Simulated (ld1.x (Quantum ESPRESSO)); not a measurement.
Scattering properties, RRKJ potential for zinc (Zn)

Zn (Z = 30), norm-conserving RRKJ (Kleinman–Bylander form), made with ld1.x (Quantum ESPRESSO) 7.5 (PBE, non-relativistic). Core [Ne], reference 3s2 3p6 3d10 4s1 4p0 (charge +1). Waves: 3s (bound): rc 1.05 bohr; 3p (bound): rc 0.75 bohr; 3d (bound): rc 1.45 bohr. Local part: all-electron potential smoothed inside 0.90 bohr (lloc = -1). Core correction: Bessel-smoothed model core, default radius (core density twice the valence density).

Occupied shells without a wave of their own: 4s. They enter only through the test configuration that unscreens the potential, and ld1.x also counts them in the model core charge.

The phase is arctan(r·u′/u) with u = r·R(r), unwrapped; energies in Ry, scanned from -12 to 5 Ry. A pole is an energy at which the radial function vanishes at the test radius. The pseudo phase is shifted by a multiple of π to meet the all-electron one at the reference energy, and phase errors are pseudo minus all-electron; the curves can meet again beyond the range given. Levels narrower than the energy grid can be missing from the lists of poles.

| channel | radius (bohr) | reference energy (Ry) | poles, all-electron | poles, pseudo | unbroken range about the reference energy with phases within 0.05 rad | phase error 1 Ry above the reference energy (rad) |
| --- | --- | --- | --- | --- | --- | --- |
| s | 1.60 | -9.89 | -9.73 | -9.73 | below -0.8 | -0.000 |
| p | 1.60 | -6.76 | -6.50 | -6.50 | below 1.2 | +0.000 |
| d | 1.60 | -1.48 | -0.84 | -0.83 | below 1.8 | +0.009 |

Note: ghost state, extra bound levels that the all-electron valence spectrum of the same l lacks: p at -26061.5 eV. A true bound ghost makes a file unfit for plane-wave use. ld1.x takes every shell without a wave as core, so the model core holds the 4s electrons as well and exchange and correlation see them twice. This cancels in the reference configuration, but the file is broken for other ones, and its errors say nothing about a proper core correction.

Phases in the d channel:

```
E (Ry)  all-electron  pseudo
-12.00         1.388   1.388
-11.76         1.386   1.386
-11.52         1.384   1.384
-11.28         1.382   1.382
-11.04         1.379   1.380
-10.80         1.377   1.377
-10.56         1.375   1.375
-10.32         1.373   1.373
-10.08         1.370   1.370
 -9.84         1.367   1.368
 -9.60         1.365   1.365
 -9.36         1.362   1.362
 -9.12         1.359   1.359
 -8.88         1.356   1.357
 -8.64         1.353   1.353
 -8.40         1.349   1.350
 -8.16         1.346   1.347
 -7.92         1.342   1.343
 -7.68         1.338   1.339
 -7.44         1.334   1.335
 -7.20         1.330   1.331
 -6.96         1.325   1.326
 -6.72         1.320   1.321
 -6.48         1.315   1.316
 -6.24         1.309   1.310
 -6.00         1.303   1.304
 -5.76         1.296   1.298
 -5.52         1.288   1.290
 -5.28         1.280   1.283
 -5.04         1.272   1.274
 -4.80         1.262   1.264
 -4.56         1.250   1.253
 -4.32         1.237   1.241
 -4.08         1.222   1.226
 -3.84         1.205   1.209
 -3.60         1.184   1.188
 -3.36         1.157   1.163
 -3.12         1.124   1.129
 -2.88         1.078   1.085
 -2.64         1.012   1.020
 -2.40         0.907   0.917
 -2.16         0.716   0.728
 -1.92         0.307   0.319
 -1.68        -0.469  -0.465
 -1.44        -1.091  -1.091
 -1.20        -1.378  -1.376
 -0.96        -1.523  -1.519
 -0.72        -1.611  -1.604
 -0.48        -1.671  -1.662
 -0.24        -1.716  -1.705
  0.00        -1.754  -1.740
  0.24        -1.786  -1.770
  0.48        -1.815  -1.796
  0.72        -1.843  -1.821
  0.96        -1.871  -1.845
  1.20        -1.899  -1.868
  1.44        -1.929  -1.891
  1.68        -1.961  -1.916
  1.92        -1.995  -1.941
  2.16        -2.034  -1.969
  2.40        -2.078  -1.998
  2.64        -2.128  -2.031
  2.88        -2.188  -2.067
  3.12        -2.259  -2.108
  3.36        -2.345  -2.155
  3.60        -2.451  -2.208
  3.84        -2.581  -2.271
  4.08        -2.740  -2.345
  4.32        -2.927  -2.432
  4.56        -3.138  -2.536
  4.80        -3.356  -2.658
```

The calculation behind this needed 0.96 s on one thread (processor not recorded).
